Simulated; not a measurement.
Reaction (substitution at a C–C bond): `CCOB(F)F` + `CS[SiH](O)F` → `CO[SiH](F)SC` + `COB(F)F`

Isolated molecules relaxed with PBE0-D4/def2-TZVP; ΔE leaves out vibrations. CBS: MP2 limit from def2 TZ/QZ plus the TZ coupled-cluster correction, frozen cores. Functionals use def2-TZVPP. B3LYP here is the variant with VWN-RPA as its local correlation; programs differ in this. Each species was taken in one conformer, which may not be the lowest.

(1) Is it downhill or uphill in electronic energy at CCSD(T)/CBS, and by how much? (Best estimate.)

(2) What do these levels give: PBE-D4, PBE0-D4, B3LYP-D4, ωB97X-V, B3LYP, HF/def2-TZVPP, MP2/def2-TZVPP, HF/def2-QZVPP, MP2/def2-QZVPP, SCS-MP2/def2-QZVPP, HF/CBS(def2), MP2/CBS(def2)? (An estimate is asked.)

Largest T1 diagnostic among the species: 0.012.

Answers

(1) The calculation gave: Uphill: ΔE = +0.73 eV.

(2) The calculation gave: PBE-D4 0.69, PBE0-D4 0.70, B3LYP-D4 0.63, ωB97X-V 0.67, B3LYP 0.65, HF/def2-TZVPP 0.61, MP2/def2-TZVPP 0.75, HF/def2-QZVPP 0.61, MP2/def2-QZVPP 0.76, SCS-MP2/def2-QZVPP 0.71, HF/CBS(def2) 0.61, MP2/CBS(def2) 0.77 eV.

In def2-TZVPP, CCSD(T) changes the Hartree–Fock value by +0.09 eV (the triples alone add +0.01 eV) and MP2 changes it by +0.14 eV.

Wall-clock times of runs on species here: PBE0-D4/def2-TZVP vibrational analysis (2 runs), 1.9 to 4.2 min each. They ran on 2 to 4 threads of Arm Neoverse N1 (where recorded). Some shared hosts; development build.
